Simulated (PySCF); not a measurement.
Radial density of At (astatine, neutral)

UHF, [Xe] 4f14 5d10 6s2 6p4 7s1, high-spin 4P determinant (an excited configuration). Computed with PySCF 2.14 in aug-cc-pVTZ-PP with ECP60MDF, with scalar relativity through the core potential. This is the valence pseudo-density: the core potential removes the inner electrons and smooths the orbitals near the nucleus.

```
r (bohr)  4πr²ρ (e/bohr)  4πr²(ρα − ρβ)
 0.00549       1.348e-05         0.0000
 0.00924       3.448e-05         0.0000
  0.0155       7.580e-05         0.0000
  0.0261       0.0001295         0.0000
  0.0439       0.0001928         0.0000
  0.0739       0.0003651         0.0000
   0.124        0.002286         0.0000
   0.209         0.02884         0.0004
   0.352          0.7496         0.0123
   0.592           13.20         0.1858
   0.995           21.26        -0.0465
    1.67           6.382         0.8419
    2.82           1.997         0.7833
    4.74          0.4013         0.3228
    7.97         0.06531         0.0649
    13.4       2.626e-05         0.0000
```

Energies and moments cover only the electrons outside the core potential. Spin-orbit coupling is strong in this species (close to jj coupling), so the high-spin LS determinant is a model state, not a physical level. The outer electron is Rydberg-like, and this basis confines it to a smaller radius and binds it less than a complete one would.

Question: Where is the radial spin density 4πr²(ρα − ρβ) most negative, and why is it negative at all?

Answer: Around r = 0.995 bohr, down to -0.0465 e/bohr: exchange with the open shell polarises the paired shells in an unrestricted calculation.
